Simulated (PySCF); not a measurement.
Choosing a molecule for a target property.

Species are written as SMILES; each is one conformer at its optimised geometry, gas phase, non-relativistic unless stated; the electronic structure was computed with PySCF and density fitting.

Dipoles, sizes and rotational constants follow the conformer. The torsions of the flexible species, by atom-mapped SMILES:
- `[CH3:1][CH:2]([CH3:3])[n:4]1[n:5][cH:6][c:7]([SiH3:8])[n:9]1`: C1–C2–N4–N5 -60°
- `[CH3:1][O:2][CH2:3][C:4]([CH3:5])=[O:6]`: C1–O2–C3–C4 179°, O2–C3–C4–C5 9°
- `[CH3:1][CH2:2]/[CH:3]=[C:4](\[SiH2:5][SiH3:6])[S@@:7]([CH3:8])=[O:9]`: C1–C2–C3–C4 123°, C3–C4–Si5–Si6 127°, C3–C4–S7–C8 96°
- `[O:1]=[P:2]1([c:3]2[cH:4][cH:5][cH:6][s:7]2)[CH2:8][CH2:9][CH2:10]1`: O1–P2–C3–C4 0°
- `[CH3:1][S:2][c:3]1[o:4][cH:5][p:6][c:7]1[CH:8]1[CH2:9][CH2:10]1`: C1–S2–C3–O4 -1°, P6–C7–C8–C9 35°

Question: Wanted: dipole moment above 4 D (PBE0/pcSseg-1) and smallest rotational constant below 0.6 GHz (GFN2-xTB), at GFN2-xTB geometries. Which candidate meets both?
A. `O=P1(c2cccs2)CCC1`
B. `FC(F)(F)C#Cc1ncncn1`
C. `CC(C)n1ncc([SiH3])n1`
D. `COCC(C)=O`
E. `[SiH3][SiH2]/C([S@@](C)=O)=C\CC`

Answer: E. Computed values:
```csv
species,dipole moment,smallest rotational constant
CC(C)n1ncc([SiH3])n1,1.10 D,0.685 GHz
FC(F)(F)C#Cc1ncncn1,2.46 D,0.345 GHz
COCC(C)=O,3.06 D,1.705 GHz
O=P1(c2cccs2)CCC1,3.70 D,0.633 GHz
[SiH3][SiH2]/C([S@@](C)=O)=C\CC,4.63 D,0.498 GHz
```

Question: Wanted: HOMO energy between -7 eV and -6.4 eV (PBE0/pcSseg-1) and HOMO–LUMO gap below 7.1 eV (PBE0/pcSseg-1), at GFN2-xTB geometries. Which candidate meets both?
A. `COCC(C)=O`
B. `CC/C=C(\[SiH2][SiH3])[S@@](C)=O`
C. `FC(F)(F)C#Cc1ncncn1`
D. `CC(C)n1ncc([SiH3])n1`
E. `CSC1=C(C2CC2)P=CO1`

Answer: B. Computed values:
```
                        species  HOMO energy  HOMO–LUMO gap
            FC(F)(F)C#Cc1ncncn1     -8.56 eV        5.65 eV
           CC(C)n1ncc([SiH3])n1     -7.53 eV        7.35 eV
                      COCC(C)=O     -7.27 eV        6.92 eV
CC/C=C(\[SiH2][SiH3])[S@@](C)=O     -6.87 eV        5.99 eV
             CSC1=C(C2CC2)P=CO1     -5.88 eV        5.03 eV
```

Run times: 6 timed runs behind this (PBE0/pcSseg-1 NMR shielding; inputs of 14 to 23 atoms) needed 12 s to 2.5 min of wall time each (median 63 s), on one thread of various Arm Neoverse and Intel Xeon processors (where recorded). Some hosts were shared with other jobs.
